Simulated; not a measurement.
A geometry optimisation was started from the structure below. C3H10Al2 (intended: SMILES C[C](C)([AlH2])[AlH2]), positions of C2 and Al5 exchanged.

```xyz
15

C      0.2175    -0.1462     1.5407
C     -1.4210     1.3350    -0.3622
C     -0.4286    -1.4004    -0.5460
Al     1.6788     0.5877    -0.8728
Al    -0.0071    -0.0427     0.0278
H      1.0144    -0.8874     1.7661
H      0.5231     0.8359     1.9621
H     -0.7146    -0.4716     2.0512
H     -0.5929    -1.3310    -1.6432
H      0.3569    -2.1636    -0.3570
H     -1.3721    -1.7472    -0.0720
H      3.0096    -0.2866    -0.7593
H      1.6888     1.9572    -1.6942
H     -2.7442     0.9158    -1.1507
H     -1.2086     2.8452     0.1097
```
Charge 0, spin multiplicity 1.

**Question.** Where does a relaxation with PBE0/def2-TZVP, restricted take it?

**Answer.** After 58 energy evaluations the energy has fallen by 1505.9 kJ/mol and it rearranges, SMILES [CH3][Al]([CH3])[CH2][AlH2]. Against the start: No longer counted as bonds: Al4–Al5 (2.01 → 3.33 Å). Newly counted as bonds: C2–Al4 (3.23 → 1.93 Å), C2–H14 (1.60 → 1.10 Å), C2–H15 (1.60 → 1.10 Å). The end point (C1): minimum.

Final geometry:
```xyz
15

C      0.0379    -0.1481     2.2361
C     -0.3580     1.2657    -0.8195
C     -0.7411    -2.0728    -0.4474
Al     1.3075     1.8014    -1.6349
Al    -0.3576    -0.3144     0.3252
H      0.9900    -0.6367     2.4752
H      0.1087     0.8880     2.5762
H     -0.7208    -0.6505     2.8455
H     -0.5729    -2.1089    -1.5272
H     -0.1452    -2.8651     0.0162
H     -1.7917    -2.3397    -0.2803
H      1.7466     1.1974    -3.0401
H      2.2833     2.8146    -0.8912
H     -1.0734     1.0662    -1.6279
H     -0.7133     2.1032    -0.2056
```

The intended structure (SMILES C[C](C)([AlH2])[AlH2]) lies 145.7 kJ/mol higher at this level. On the way the run lingered on a plateau 8.48 kJ/mol above its end. Bonds are judged by distance (1.2 times the sum of covalent radii, 1.32 for bridging hydrogen, 1.5 where pieces are held stiffly; atoms across a flat four-ring of two O, N, S or halogen bridges, and doubly bridged s-block atoms, are not joined).
